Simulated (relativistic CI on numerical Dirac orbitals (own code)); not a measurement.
## Level scheme of Fl LIII

Method of calculation: Dirac-Coulomb-Breit CI, separate exchange-only KLI orbitals for each configuration, a model potential for QED, unscaled Slater integrals (own radial code, finite nucleus).

Configurations in the expansion (outside the closed core [Kr]): 4d¹⁰4f¹⁴5s², 4d¹⁰4f¹⁴5s5p, 4d¹⁰4f¹⁴5s5d, 4d¹⁰4f¹⁴5s5f, 4d¹⁰4f¹⁴5s5g, 4d¹⁰4f¹³5s²5p, 4d¹⁰4f¹⁴5p5d, 4d¹⁰4f¹⁴5s6s, 4d¹⁰4f¹³5s²5d, 4d¹⁰4f¹⁴5p5g, 4d¹⁰4f¹⁴5d5f, 4d¹⁰4f¹⁴5s6p, 4d¹⁰4f¹³5s²5f, 4d⁹4f¹⁴5s²5p, 4d¹⁰4f¹⁴5s6d, 4d¹⁰4f¹³5s²6s, 4d¹⁰4f¹⁴5p², 4d¹⁰4f¹³5p³, 4d¹⁰4f¹⁴5d², 4d¹⁰4f¹³5p5d², 4d¹⁰4f¹⁴5f², 4d¹⁰4f¹³5p5f², 4d¹⁰4f¹⁴5p5f, 4d¹⁰4f¹³5p²5f, 4d¹⁰4f¹⁴5g², 4d¹⁰4f¹³5p5g², 4d¹⁰4f¹⁴5d5g, 4d¹⁰4f¹³5p5d5g. Double excitations out of closed p, d and f shells are left out; levels of such configurations are missing from the list, as are those of other unlisted configurations, and high levels can miss mixing partners. These lack a partner that the ground configuration has and come out too high: 4d¹⁰4f¹³5s²5d, 4d⁹4f¹⁴5s²5p, 4d¹⁰4f¹³5s²6s, 4d¹⁰4f¹³5s²5f.

```
No.  Configuration  Term  J  E (10³ cm⁻¹)    %   Next component (%)  Landé g
  1    4d¹⁰4f¹⁴5s²    ¹S  0           0.0  100                              
  2   4d¹⁰4f¹⁴5s5p   ³P°  0         853.4  100                              
  3   4d¹⁰4f¹⁴5s5p   ³P°  1         920.6   70               30 ¹P°    1.339
  4    4d¹⁰4f¹⁴5p²    ³P  0        1913.8   68                32 ¹S         
  5   4d¹⁰4f¹⁴5s5p   ³P°  2        3393.9  100                         1.494
  6   4d¹⁰4f¹⁴5s5p   ¹P°  1        3506.8   70               30 ³P°    1.147
  7  4d¹⁰4f¹³5s²5p    ³D  3        4132.2   55                29 ³F    1.195
  8  4d¹⁰4f¹³5s²5p    ³G  4        4137.7   42                33 ¹G    1.072
  9    4d¹⁰4f¹⁴5p²    ³P  1        4387.0  100                         1.496
 10    4d¹⁰4f¹⁴5p²    ¹D  2        4401.1   65                33 ³P    1.158
 11  4d¹⁰4f¹³5s²5p    ³G  3        4465.0   74                19 ¹F    0.813
 12  4d¹⁰4f¹³5s²5p    ³F  2        4482.4   44                33 ¹D    0.881
 13   4d¹⁰4f¹⁴5s5d    ³D  1        4863.2  100                         0.494
 14   4d¹⁰4f¹⁴5s5d    ³D  2        4895.3   69                30 ¹D    1.111
 15   4d¹⁰4f¹⁴5s5d    ³D  3        5285.4  100                         1.328
 16   4d¹⁰4f¹⁴5s5d    ¹D  2        5339.1   68                31 ³D    1.051
 17   4d¹⁰4f¹⁴5p5d   ³F°  2        5776.2   75               20 ¹D°    0.757
 18   4d¹⁰4f¹⁴5p5d   ³D°  1        5895.6   51               32 ¹P°    0.825
 19   4d¹⁰4f¹⁴5p5d   ³P°  2        6263.5   48               35 ³D°    1.283
 20   4d¹⁰4f¹⁴5p5d   ³F°  3        6268.5   48               30 ¹F°    1.106
 21  4d¹⁰4f¹³5s²5p    ³G  5        6673.8  100                         1.191
 22  4d¹⁰4f¹³5s²5p    ¹D  2        6681.0   55                42 ³D    1.047
 23  4d¹⁰4f¹³5s²5p    ¹F  3        6695.0   43                40 ³D    1.132
 24  4d¹⁰4f¹³5s²5p    ³F  4        6711.1   71                24 ¹G    1.172
 25    4d¹⁰4f¹⁴5p²    ³P  2        6927.9   65                34 ¹D    1.323
 26    4d¹⁰4f¹⁴5p²    ¹S  0        6992.7   67                32 ³P         
 27  4d¹⁰4f¹³5s²5p    ³D  1        6994.1  100                         0.485
 28  4d¹⁰4f¹³5s²5p    ³G  4        7016.1   53                42 ¹G    1.028
 29  4d¹⁰4f¹³5s²5p    ³F  2        7029.2   53                35 ³D    0.872
 30   4d¹⁰4f¹⁴5s5f   ³F°  2        7041.7  100                         0.662
 31  4d¹⁰4f¹³5s²5p    ³F  3        7042.5   49                25 ¹F    0.986
 32   4d¹⁰4f¹⁴5s5f   ³F°  3        7049.0   70               30 ¹F°    1.053
 33   4d¹⁰4f¹⁴5s5f   ³F°  4        7156.9  100                         1.245
 34   4d¹⁰4f¹⁴5s5f   ¹F°  3        7191.3   69               30 ³F°    1.023
 35   4d¹⁰4f¹⁴5p5f    ³G  3        7957.4   73                19 ¹F    0.819
 36   4d¹⁰4f¹⁴5p5f    ³F  2        8008.3   46                32 ¹D    0.880
 37   4d¹⁰4f¹⁴5p5f    ³D  3        8105.4   54                30 ³F    1.197
 38   4d¹⁰4f¹⁴5p5f    ³G  4        8106.0   42                32 ¹G    1.079
 39  4d¹⁰4f¹³5s²5d   ³P°  2        8118.7   58               28 ³D°    1.331
 40  4d¹⁰4f¹³5s²5d   ³H°  5        8161.2   49               40 ¹H°    1.029
 41  4d¹⁰4f¹³5s²5d   ³F°  3        8169.6   42               37 ³D°    1.139
 42  4d¹⁰4f¹³5s²5d   ³G°  4        8189.5   45               25 ³F°    1.066
 43   4d¹⁰4f¹⁴5s6s    ³S  1        8287.4  100                         1.995
 44   4d¹⁰4f¹⁴5s6s    ¹S  0        8337.2  100                              
 45   4d¹⁰4f¹⁴5p5d   ³D°  2        8350.6   51               24 ¹D°    1.043
 46   4d¹⁰4f¹⁴5p5d   ³P°  0        8370.4  100                              
 47   4d¹⁰4f¹⁴5p5d   ³P°  1        8383.4   58               37 ³D°    1.098
 48   4d¹⁰4f¹⁴5p5d   ³F°  3        8389.2   51               34 ¹F°    1.084
 49  4d¹⁰4f¹³5s²5d   ³H°  4        8492.2   85               12 ¹G°    0.826
 50  4d¹⁰4f¹³5s²5d   ³D°  1        8497.0   47               39 ³P°    0.945
 51  4d¹⁰4f¹³5s²5d   ³F°  2        8500.3   57               26 ¹D°    0.846
 52  4d¹⁰4f¹³5s²5d   ³G°  3        8525.4   67               21 ¹F°    0.842
 53  4d¹⁰4f¹³5s²5d   ¹D°  2        8576.4   49  16 4d⁹4f¹⁴5s²5p ³P°    1.135
 54  4d¹⁰4f¹³5s²5d   ³H°  6        8577.8  100                         1.159
 55   4d⁹4f¹⁴5s²5p   ³F°  3        8581.5   39               29 ¹F°    1.104
 56   4d⁹4f¹⁴5s²5p   ³P°  2        8593.1   29               23 ³D°    1.256
 57  4d¹⁰4f¹³5s²5d   ³F°  4        8608.5   63               34 ¹G°    1.150
 58  4d¹⁰4f¹³5s²5d   ¹F°  3        8610.8   48               40 ³D°    1.132
 59  4d¹⁰4f¹³5s²5d   ¹P°  1        8613.9   81               18 ³P°    1.065
 60  4d¹⁰4f¹³5s²5d   ³G°  5        8615.5   83               17 ¹H°    1.158
 61   4f¹³5p³(2P°)    ³G  5        8634.1   53                23 ⁵F    1.194
 62   4f¹³5p³(2P°)    ³D  2        8641.4   30                29 ¹D    1.043
 63   4f¹³5p³(4S°)    ³F  3        8654.5   34                29 ³D    1.133
 64   4f¹³5p³(2P°)    ³F  4        8670.8   50                18 ¹G    1.174
 65   4d¹⁰4f¹⁴5p5d   ³F°  4        8715.3  100                         1.245
 66   4d¹⁰4f¹⁴5p5d   ³P°  2        8763.9   45               42 ¹D°    1.228
 67   4d¹⁰4f¹⁴5s6p   ³P°  0        8794.0  100                              
 68   4d¹⁰4f¹⁴5s6p   ³P°  1        8800.6   66               32 ¹P°    1.328
 69   4d¹⁰4f¹⁴5s5g    ³G  3        8821.3  100                         0.747
 70   4d¹⁰4f¹⁴5s5g    ³G  4        8822.9   86                14 ¹G    1.039
```

Energies count from the lowest computed level; ° marks odd parity. Percentages are summed over parent terms; the parents shown are those of the largest component, closed shells are left out there.

The mean weight of the leading LS term, summed over parents, in these 70 levels is 67 %, and that of the leading jj configuration (from the same eigenvectors) 97 %, so jj coupling describes them better and the LS labels are nominal.

At this charge energies of transitions that change n are usually good to better than 1 %, and those within a shell (Δn = 0) to a few per cent.

LS names give the leading component of a level, which can be under half, so a name can repeat, a term be missing and a line seem to break the LS rules.

Run time: the calculation behind this took 7.6 s on one thread of Arm Neoverse V1. The host was shared, so the time is rough.
